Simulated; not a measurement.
Input:

Input:
```yaml
crystal:
  periodic: [false, false, false]
  atoms:
    - {symbol: Sb, position_ang: [0.00343563, -0.00004988, 0.25533134]}
    - {symbol: F, position_ang: [-1.37945032, -1.00852517, -0.46401559]}
    - {symbol: F, position_ang: [-0.19341695, 1.69352816, -0.47944651]}
    - {symbol: F, position_ang: [1.55339872, -0.68472034, -0.50341548]}
basis:
  gaussian:
    orbitals: def2-TZVPP
hamiltonian:
  xc: pbe
total_charge: 1
magnetization: {spin_polarized: true, initial_magnetization: 1}
correlation: {method: rpa, electrons: outside_noble_gas}
```

Q: Which total energy does the run end on?

A: -538.61611 Eh (RPA@PBE/def2-TZVPP). The basis has 143 functions.
